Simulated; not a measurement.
U3+, 89 electrons, occupied as [Rn] 5f3.

Method: non-relativistic Kohn-Sham, LDA (Slater exchange, Perdew-Wang correlation), spin-polarised, spherical densities, point nucleus; open shells are filled with parallel spins first (spin-orbit coupling, left out, can overturn this in heavy ions); relativity is left out, which matters for an element this heavy; computed with a radial shooting solver on a logarithmic mesh with Libxc functionals.

Energy parts (hartree):
| part | energy |
|---|---|
| total | -25657.1189 |
| kinetic | 25650.0304 |
| electron-nucleus | -60801.0887 |
| Hartree | 9918.3737 |
| exchange-correlation | -424.4342 |

Orbitals (lengths in bohr, moments of r in powers of bohr; r(90%) holds 90 % of the orbital's charge):
orbital  occ.  eigenvalue (hartree)   <1/r>       <r^4>  r(90%)
1s down     1             -3690.170   91.40   3.283e-07  0.0292
1s up       1             -3690.170   91.40   3.283e-07  0.0292
2s up       1             -640.5944   21.67  0.00005138   0.105
2s down     1             -640.5931   21.67  0.00005138   0.105
2p up       3             -619.9242   21.72  0.00003183  0.0935
2p down     3             -619.9234   21.72  0.00003183  0.0935
3s up       1             -161.9378   8.529    0.001654   0.249
3s down     1             -161.9239   8.530    0.001654   0.249
3p up       3             -151.7983   8.497    0.001434   0.241
3p down     3             -151.7854   8.497    0.001434   0.241
3d up       5             -132.7955   8.449   0.0009158   0.217
3d down     5             -132.7857   8.449   0.0009157   0.217
4s up       1             -41.34418   3.858     0.03218   0.521
4s down     1             -41.33650   3.858     0.03217   0.521
4p up       3             -36.66958   3.783     0.03311   0.526
4p down     3             -36.66158   3.784     0.03309   0.526
4d up       5             -27.93999   3.634     0.03451   0.534
4d down     5             -27.93100   3.634     0.03447   0.533
4f up       7             -15.84582   3.396     0.03561   0.539
4f down     7             -15.83335   3.396     0.03554   0.538
5s up       1              -9.66034   1.790      0.5721    1.07
5s down     1              -9.60728   1.793      0.5692    1.07
5p up       3              -7.85569   1.700      0.6962    1.12
5p down     3              -7.79962   1.703      0.6926    1.12
5d up       5              -4.70631   1.498       1.159    1.28
5d down     5              -4.64438   1.501       1.155    1.28
6s up       1              -2.14660  0.7766       13.44    2.35
6s down     1              -2.09923  0.7696       13.88    2.37
6p up       3              -1.62854  0.6942       21.02    2.64
6p down     3              -1.58950  0.6858       21.93    2.67
5f up       3              -1.19997   1.029       7.058    2.00
5f down     0              -1.13830   1.021       7.624    2.03

The highest occupied level is 5f up at -32.653 eV. Spin moment in Bohr magnetons: 3. Summed over all electrons, <r^2> = 54.57 bohr^2, which gives a Langevin (diamagnetic) susceptibility term of -43.2 x 10^-6 cm^3/mol. For comparison, the ionisation energy in NIST's Atomic Spectra Database is 37 eV (measured). In exact Kohn-Sham theory the highest level is minus the ionisation energy, but local and semilocal functionals leave it too shallow, through self-interaction and a potential that decays too fast; potentials with the right tail come closer. The density falls to 0.001 e/bohr^3 at r = 3.64 bohr.

Time and hardware: the calculation behind this took 0.34 s of wall time on one thread (processor not recorded).
